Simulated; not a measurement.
Reactions of `[CH3][Al]1[CH2]C[SiH2]1`.

Computed with an electronic-structure code on PBE0-D4/def2-TZVP structures; ΔE is electronic, products minus reactants. CCSD(T)/CBS is the MP2 limit (def2-TZVPP, def2-QZVPP) plus CCSD(T) − MP2 in def2-TZVPP, frozen cores. DFT in def2-TZVPP. def2 core potentials past Kr. For I, In, Mo, Sn outer-core shells are correlated without core-valence functions, which leaves a few kJ/mol of doubt a bond. One conformer a species, not always the lowest.

| reaction | CCSD/CBS(def2) (eV) | PBE0-D4 (eV) | MP2/CBS(def2) (eV) |
| --- | --- | --- | --- |
| `[CH3][Al]1[CH2]C[SiH2]1` + `[SiH3]OBS` → `CSBO[SiH3]` + `[CH2]1C[SiH2][AlH]1` | 0.56 | 0.55 | 0.56 |
| `[CH3][Al]1[CH2]C[SiH2]1` + `[O]=[Mo](=[O])([OH])[F]` → `C[O][Mo](=[O])(=[O])[F]` + `[CH2]1C[SiH2][AlH]1` | 0.92 | 0.92 | 0.98 |
| `[CH3][Al]1[CH2]C[SiH2]1` + `[F][InH][I]` → `[CH2]1C[SiH2][AlH]1` + `[CH3][In]([F])[I]` | 0.08 | 0.14 | 0.04 |
| `[CH3][Al]1[CH2]C[SiH2]1` + `B[CH2][SnH2][Cl]` → `[Cl][Al]1[CH2]C[SiH2]1` + `B[CH2][SnH2][CH3]` | -0.67 | -0.64 | -0.72 |

(1) Give the CCSD(T)/CBS values in the same order. (Estimate.)

Largest T1 diagnostic: 0.025, for `[O]=[Mo](=[O])([OH])[F]`.

## Answers

(1) Computed: 0.56, 0.92, 0.08, -0.69 eV.

Wall-clock times of runs on species here (4 to 14 atoms): PBE0-D4/def2-TZVPP single point (11 runs), 2.3 to 4.5 s each; CCSD(T)/def2-TZVPP single point (11 runs), 20 s to 13 min each. They ran on 2 to 4 threads of various AMD EPYC, Arm Neoverse and Intel Xeon processors (where recorded). Some hosts were shared, so the times are rough. The program was a development build.
